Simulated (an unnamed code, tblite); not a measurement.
Spin states of trans-NiI2(SMe2)2 (C₄H₁₂I₂NiS₂), formally d⁸, each relaxed with PBE-D4/def2-SVP in the unnamed code. Electronic energies in the gas phase.

In the def2 sets I takes a core potential; there is no spin–orbit coupling. The xTB rows come from tblite. LC-ωPBE has ω = 0.4 bohr⁻¹. B3LYP takes the VWN-RPA correlation. Correlated methods freeze 27 core orbitals; core or outer-core shells of Ni, I are correlated, in sets that lack core-valence functions. Single mean-field runs in def2-TZVP are fitted with def2-universal-jkfit. The name describes the singlet; other states may take another shape.

Singlet geometry:

```xyz
21

Ni    0.0875   -0.0484   -0.0275
I    -1.3276   -1.7543    1.1798
S     0.6907    1.0525    1.8013
C     2.1711    0.1042    2.2882
C    -0.3227    0.7773    3.2972
H     1.9038   -0.9599    2.4351
H     2.5886    0.5391    3.2177
H     2.8960    0.2095    1.4601
H    -0.4177   -0.2974    3.5382
H     0.1548    1.3461    4.1197
H    -1.3256    1.1920    3.0864
I     1.6508    1.5366   -1.2117
S    -0.6076   -1.0807   -1.8653
C     0.2291   -0.6559   -3.4338
C    -2.1651   -0.1689   -2.1373
H     0.2627    0.4362   -3.6014
H    -0.3185   -1.1808   -4.2418
H     1.2620   -1.0431   -3.3640
H    -1.9576    0.9151   -2.2237
H    -2.6495   -0.5489   -3.0585
H    -2.8051   -0.3702   -1.2587
```

Triplet geometry:

```xyz
21

Ni   -0.111    0.004    0.754
I     0.348   -2.494    0.961
S    -2.041   -0.012   -0.543
C    -3.209   -0.926    0.509
C    -1.813   -1.219   -1.888
H    -2.767   -1.900    0.796
H    -4.166   -1.058   -0.032
H    -3.360   -0.304    1.410
H    -1.406   -2.166   -1.480
H    -2.779   -1.383   -2.404
H    -1.088   -0.781   -2.600
I    -1.113    1.564    2.514
S     2.076    0.633    1.121
C     2.171    2.410    0.732
C     3.038   -0.050   -0.269
H     1.797    2.618   -0.290
H     3.219    2.754    0.839
H     1.525    2.920    1.472
H     2.620    0.274   -1.242
H     4.096    0.268   -0.179
H     2.964   -1.150   -0.182
```

Run but left out: HF/def2-TZVP, PBE-QIDH/def2-TZVP, MP2/def2-TZVP (singlet: restricted singlet, unstable towards broken spin symmetry).

Only these spin states were relaxed.

```tsv
level	triplet − singlet (kcal/mol)	lowest of these	remarks
GFN1-xTB	16.8	singlet	–
GFN2-xTB	14.6	singlet	–
PBE-D4/def2-TZVP	8.5	singlet	restricted SCF unstable in HF (singlet)
r2SCAN-D4/def2-TZVP	0.0	tie	restricted SCF unstable in HF (singlet)
B3LYP-D4/def2-TZVP	-1.6	triplet	restricted SCF unstable in HF (singlet)
PBE0-D4/def2-TZVP	-3.8	triplet	restricted SCF unstable in HF (singlet)
LC-ωPBE/def2-TZVP	0.5	singlet	restricted SCF unstable in HF (singlet)
RPA@PBE/def2-TZVP	0.0	tie	restricted SCF unstable in HF (singlet)
```

```json
{"state": "singlet", "donor atoms": "4", "mean metal–ligand distance (Å)": "2.371", "range (Å)": "2.22–2.52", "Mulliken spin on the metal (PBE0)": "0"}
{"state": "triplet", "donor atoms": "4", "mean metal–ligand distance (Å)": "2.434", "range (Å)": "2.30–2.56", "Mulliken spin on the metal (PBE0)": "1.52"}
```

⟨S²⟩ at PBE0-D4/def2-TZVP: singlet 0.00 (pure 0.00), triplet 2.01 (pure 2.00).

Change of the triplet − singlet gap on mixing in exact exchange, in kcal/mol: PBE to PBE0 (25 % exact exchange) -12.3.

The xTB methods have no term that favours high spin, so they put low spin too low.

Cost (inputs of 21 atoms), wall time on AMD EPYC 7R13 plus one NVIDIA H100 GPU, for example: PBE-D4/def2-TZVP single point in the unnamed code (2 runs), 2.3 to 4.3 s each on one NVIDIA H100 GPU, with 2 threads; B3LYP-D4/def2-TZVP single point in the unnamed code (2 runs), 3.9 to 4.4 s each on one NVIDIA H100 GPU, with 2 threads; PBE0-D4/def2-TZVP single point in the unnamed code (2 runs), 4.4 to 6.5 s each on one NVIDIA H100 GPU, with 2 threads; LC-wPBE/def2-TZVP single point in the unnamed code (2 runs), 5.5 s each on one NVIDIA H100 GPU, with 2 threads; PBE-D4/def2-SVP relaxation in the unnamed code (2 runs), 15 to 49 s each on one NVIDIA H100 GPU, with 2 threads. Each time covers all that its run computed. The hosts and some GPUs were shared with other jobs. The unnamed code was a development build.
